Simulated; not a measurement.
The numbers below are computed, except where a source is named.
C5+, configuration 1s1.

Level of theory: Dirac Kohn-Sham, LDA (Slater exchange, VWN5 correlation), spin-unpolarised, spherical densities, finite nucleus; Fermi nuclear charge, rms radius 2.4702 fm (a radial shooting solver on a logarithmic mesh with Libxc functionals).

Energy parts (Ry):
part                     energy
total                 -34.99593
kinetic                34.91680
electron-nucleus      -70.92274
Hartree                 3.68206
exchange-correlation   -2.67206

Orbitals (lengths in bohr, moments of r in powers of bohr; <r^-3> diverges for s and p1/2):
[
 {"orbital": "1s1/2", "occ.": "1", "eigenvalue (Ry)": "-32.16714", "<r^-3>": "-"},
 {"orbital": "2s1/2", "occ.": "0", "eigenvalue (Ry)": "-7.09694", "<r^-3>": "-"},
 {"orbital": "2p1/2", "occ.": "0", "eigenvalue (Ry)": "-6.87638", "<r^-3>": "-"},
 {"orbital": "2p3/2", "occ.": "0", "eigenvalue (Ry)": "-6.87304", "<r^-3>": "7.246"}
]

The highest occupied level is 1s1/2 at -437.66 eV. Summed over all electrons, <r^2> = 0.08703 bohr^2, which gives a Langevin (diamagnetic) susceptibility term of -0.0689 x 10^-6 cm^3/mol. The density falls to 0.001 e/bohr^3 at r = 0.95 bohr.

The run behind this needed 0.03 s on one thread (processor not recorded).
